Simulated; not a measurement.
Computed with an electronic-structure code on PBE0-D4/def2-TZVP structures; ΔE is electronic, products minus reactants. CCSD(T)/CBS is the MP2 limit (def2-TZVPP, def2-QZVPP) plus CCSD(T) − MP2 in def2-TZVPP, frozen cores. This one scheme is used for every species. Functionals use def2-TZVPP. For Se outer-core shells are correlated without core-valence functions, which leaves a few kJ/mol of doubt a bond. Scalar relativity is left out up to krypton. One conformer a species, not always the lowest.

Reaction (cleavage of the Si–B bond): `CB[Si](F)(F)F` + H₂Se → `F[Si](F)(F)[SeH]` + `BC`

CCSD(T)/CBS gives -17.1 kcal/mol.

(1) Another level gave -15.8 kcal/mol. Which?
A. LDA (SPW92)/def2-TZVPP
B. ωB97X-V/def2-TZVPP
C. r2SCAN0-D4/def2-TZVPP
D. MP2/def2-TZVPP

Largest T1 diagnostic among the species: 0.012.

Answers

(1) B. ωB97X-V -15.8, MP2/def2-TZVPP -18.5, r2SCAN0-D4 -17.4, LDA (SPW92) -14.3 kcal/mol.

From BLYP to BHLYP (50 % exact exchange), in def2-TZVPP and without D4, ΔE moves by −2.0 kcal/mol. At CCSD(T), def2-SVP lies +4.3 kcal/mol from the extrapolated value and def2-TZVPP +1.0 kcal/mol.

CCSD(T)/CBS has its own doubt, a few kJ/mol and more with outer-core shells, so smaller differences from it don't rank the levels.

Wall-clock times of runs on species here (3 to 10 atoms): PBE0-D4/def2-TZVPP single point (4 runs), 0.56 to 2.7 s each; PBE0-D4/def2-TZVP vibrational analysis (4 runs), 4.5 s to 2.2 min each. They ran on 2 to 4 threads of AMD EPYC 7R13 or Arm Neoverse V2 (where recorded). Some hosts were shared, so the times are rough. The program was a development build.
